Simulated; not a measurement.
Task: All-electron atom: the radon ion Rn61+ in [Ar] 3d6 4p1 (not the ground configuration). All-electron calculation, Dirac Kohn-Sham, PBE, spin-unpolarised, spherical densities, point nucleus; open shells fill j = l - 1/2 first. Program: a radial shooting solver on a logarithmic mesh with Libxc functionals. Some entries of the table are withheld. Estimate them.

orbital,occ.,eigenvalue (eV),<r> (bohr)
1s1/2,2,(1),0.01503
2s1/2,2,-22014.36,0.06223
2p1/2,2,(2),0.05080
2p3/2,4,(3),0.06011
3s1/2,2,(4),(5)
3p1/2,2,(6),0.1472
3p3/2,4,(7),0.1622
3d3/2,4,-6775.811,0.1393
3d5/2,2,-6626.900,0.1438
4p1/2,1,-4016.979,0.2973
4p3/2,0,-3766.680,0.3180

Result: 
(1) 1s1/2 eigenvalue (eV): -102650.0
(2) 2p1/2 eigenvalue (eV): -21359.28
(3) 2p3/2 eigenvalue (eV): -18584.46
(4) 3s1/2 eigenvalue (eV): -8136.599
(5) 3s1/2 <r> (bohr): 0.1568
(6) 3p1/2 eigenvalue (eV): -7863.968
(7) 3p3/2 eigenvalue (eV): -7178.390

Cost: the run behind this needed 0.12 s on one thread (processor not recorded).
